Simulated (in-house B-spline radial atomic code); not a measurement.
Ionisation energies along the 16-electron series, configuration [Ne] 3s2 3p4, as differences of self-consistent energies. Dirac energy differences include first-order Breit, QED and recoil terms. NIST's values go from ground level to ground level; the uncertainty of those that are theory runs from under 0.1 % in few-electron ions to several per cent in heavy many-electron ones. Computed with a B-spline radial code for spherical atoms: Dirac-Hartree-Fock, average of the configuration, finite nuclei.

```json
{"ion": "Sm46+", "configuration after": "[Ne] 3s2 3p3", "ionisation energy (eV)": "3921.3", "IE/(q+1)² (eV)": "1.7752", "Breit and QED recoil part (eV)": "-3.9862", "tabulated value (eV)": "3873", "tabulated kind": "tabulated theory", "computed minus tabulated (eV)": "48"}
{"ion": "Eu47+", "configuration after": "[Ne] 3s2 3p3", "ionisation energy (eV)": "4082.9", "IE/(q+1)² (eV)": "1.7721", "Breit and QED recoil part (eV)": "-4.2333", "tabulated value (eV)": "4031", "tabulated kind": "tabulated theory", "computed minus tabulated (eV)": "52"}
{"ion": "Gd48+", "configuration after": "[Ne] 3s2 3p3", "ionisation energy (eV)": "4248.1", "IE/(q+1)² (eV)": "1.7693", "Breit and QED recoil part (eV)": "-4.4909", "tabulated value (eV)": "4191", "tabulated kind": "tabulated theory", "computed minus tabulated (eV)": "57"}
{"ion": "Tb49+", "configuration after": "[Ne] 3s2 3p3", "ionisation energy (eV)": "4416.7", "IE/(q+1)² (eV)": "1.7667", "Breit and QED recoil part (eV)": "-4.7597", "tabulated value (eV)": "4355", "tabulated kind": "tabulated theory", "computed minus tabulated (eV)": "62"}
{"ion": "Dy50+", "configuration after": "[Ne] 3s2 3p3", "ionisation energy (eV)": "4588.8", "IE/(q+1)² (eV)": "1.7642", "Breit and QED recoil part (eV)": "-5.0397", "tabulated value (eV)": "4523", "tabulated kind": "tabulated theory", "computed minus tabulated (eV)": "66"}
{"ion": "Ho51+", "configuration after": "[Ne] 3s2 3p3", "ionisation energy (eV)": "4764.5", "IE/(q+1)² (eV)": "1.762", "Breit and QED recoil part (eV)": "-5.3315", "tabulated value (eV)": "4693", "tabulated kind": "tabulated theory", "computed minus tabulated (eV)": "71"}
{"ion": "Er52+", "configuration after": "[Ne] 3s2 3p3", "ionisation energy (eV)": "4943.7", "IE/(q+1)² (eV)": "1.7599", "Breit and QED recoil part (eV)": "-5.6352", "tabulated value (eV)": "4866", "tabulated kind": "tabulated theory", "computed minus tabulated (eV)": "78"}
{"ion": "Tm53+", "configuration after": "[Ne] 3s2 3p3", "ionisation energy (eV)": "?", "IE/(q+1)² (eV)": "?", "Breit and QED recoil part (eV)": "?", "tabulated value (eV)": "?", "tabulated kind": "tabulated theory", "computed minus tabulated (eV)": "?"}
{"ion": "Yb54+", "configuration after": "[Ne] 3s2 3p3", "ionisation energy (eV)": "5313.0", "IE/(q+1)² (eV)": "1.7563", "Breit and QED recoil part (eV)": "-6.2799", "tabulated value (eV)": "5224", "tabulated kind": "tabulated theory", "computed minus tabulated (eV)": "89"}
{"ion": "Lu55+", "configuration after": "[Ne] 3s2 3p3", "ionisation energy (eV)": "5503.0", "IE/(q+1)² (eV)": "1.7548", "Breit and QED recoil part (eV)": "-6.6218", "tabulated value (eV)": "5408", "tabulated kind": "tabulated theory", "computed minus tabulated (eV)": "95"}
{"ion": "Hf56+", "configuration after": "[Ne] 3s2 3p3", "ionisation energy (eV)": "5696.8", "IE/(q+1)² (eV)": "1.7534", "Breit and QED recoil part (eV)": "-6.9769", "tabulated value (eV)": "5595", "tabulated kind": "tabulated theory", "computed minus tabulated (eV)": "102"}
{"ion": "Ta57+", "configuration after": "[Ne] 3s2 3p3", "ionisation energy (eV)": "5894.2", "IE/(q+1)² (eV)": "1.7521", "Breit and QED recoil part (eV)": "-7.3459", "tabulated value (eV)": "5785", "tabulated kind": "tabulated theory", "computed minus tabulated (eV)": "109"}
{"ion": "W58+", "configuration after": "[Ne] 3s2 3p3", "ionisation energy (eV)": "6095.3", "IE/(q+1)² (eV)": "1.751", "Breit and QED recoil part (eV)": "-7.7291", "tabulated value (eV)": "5970", "tabulated kind": "semi-empirical", "computed minus tabulated (eV)": "125"}
{"ion": "Re59+", "configuration after": "[Ne] 3s2 3p3", "ionisation energy (eV)": "6300.2", "IE/(q+1)² (eV)": "1.7501", "Breit and QED recoil part (eV)": "-8.1269", "tabulated value (eV)": "6176", "tabulated kind": "tabulated theory", "computed minus tabulated (eV)": "124"}
{"ion": "Os60+", "configuration after": "[Ne] 3s2 3p3", "ionisation energy (eV)": "6508.9", "IE/(q+1)² (eV)": "1.7492", "Breit and QED recoil part (eV)": "-8.5397", "tabulated value (eV)": "6376", "tabulated kind": "tabulated theory", "computed minus tabulated (eV)": "133"}
{"ion": "Ir61+", "configuration after": "[Ne] 3s2 3p3", "ionisation energy (eV)": "6721.3", "IE/(q+1)² (eV)": "1.7485", "Breit and QED recoil part (eV)": "-8.968", "tabulated value (eV)": "6580", "tabulated kind": "tabulated theory", "computed minus tabulated (eV)": "141"}
{"ion": "Pt62+", "configuration after": "[Ne] 3s2 3p3", "ionisation energy (eV)": "6937.6", "IE/(q+1)² (eV)": "1.748", "Breit and QED recoil part (eV)": "-9.4123", "tabulated value (eV)": "6787", "tabulated kind": "tabulated theory", "computed minus tabulated (eV)": "151"}
{"ion": "Au63+", "configuration after": "[Ne] 3s2 3p3", "ionisation energy (eV)": "7157.8", "IE/(q+1)² (eV)": "1.7475", "Breit and QED recoil part (eV)": "-9.873", "tabulated value (eV)": "6997", "tabulated kind": "tabulated theory", "computed minus tabulated (eV)": "161"}
{"ion": "Hg64+", "configuration after": "[Ne] 3s2 3p3", "ionisation energy (eV)": "?", "IE/(q+1)² (eV)": "?", "Breit and QED recoil part (eV)": "?", "tabulated value (eV)": "?", "tabulated kind": "tabulated theory", "computed minus tabulated (eV)": "?"}
{"ion": "Tl65+", "configuration after": "[Ne] 3s2 3p3", "ionisation energy (eV)": "?", "IE/(q+1)² (eV)": "?", "Breit and QED recoil part (eV)": "?", "tabulated value (eV)": "?", "tabulated kind": "tabulated theory", "computed minus tabulated (eV)": "?"}
{"ion": "Pb66+", "configuration after": "[Ne] 3s2 3p3", "ionisation energy (eV)": "7841.9", "IE/(q+1)² (eV)": "1.7469", "Breit and QED recoil part (eV)": "-11.358", "tabulated value (eV)": "7650", "tabulated kind": "tabulated theory", "computed minus tabulated (eV)": "192"}
{"ion": "Bi67+", "configuration after": "[Ne] 3s2 3p3", "ionisation energy (eV)": "8077.9", "IE/(q+1)² (eV)": "1.7469", "Breit and QED recoil part (eV)": "-11.889", "tabulated value (eV)": "7870", "tabulated kind": "tabulated theory", "computed minus tabulated (eV)": "208"}
{"ion": "Po68+", "configuration after": "[Ne] 3s2 3p3", "ionisation energy (eV)": "8317.9", "IE/(q+1)² (eV)": "1.7471", "Breit and QED recoil part (eV)": "-12.44", "tabulated value (eV)": "8100", "tabulated kind": "tabulated theory", "computed minus tabulated (eV)": "218"}
{"ion": "At69+", "configuration after": "[Ne] 3s2 3p3", "ionisation energy (eV)": "8562.1", "IE/(q+1)² (eV)": "1.7474", "Breit and QED recoil part (eV)": "-13.01", "tabulated value (eV)": "8330", "tabulated kind": "tabulated theory", "computed minus tabulated (eV)": "232"}
```

(1) Fill in the row of Tm53+.

(2) Fill in the row of Hg64+.

(3) Fill in the row of Tl65+.

Where a p, d or f electron is removed, the computed value is a mean over both j, so part of the spin-orbit splitting enters the gap to the tabulated one, beside averaging over terms, missing correlation and the tabulated value's own uncertainty.

Results:

(1) ionisation energy (eV): 5126.5; IE/(q+1)² (eV): 1.7581; Breit and QED recoil part (eV): -5.9513; tabulated value (eV): 5044; computed minus tabulated (eV): 83.

(2) ionisation energy (eV): 7381.9; IE/(q+1)² (eV): 1.7472; Breit and QED recoil part (eV): -10.35; tabulated value (eV): 7211; computed minus tabulated (eV): 171.

(3) ionisation energy (eV): 7609.9; IE/(q+1)² (eV): 1.747; Breit and QED recoil part (eV): -10.845; tabulated value (eV): 7430; computed minus tabulated (eV): 180.

Time and hardware: 48 timed runs behind this needed 0.26 to 0.76 s of wall time each (median 0.43 s), on one thread (processor not recorded).
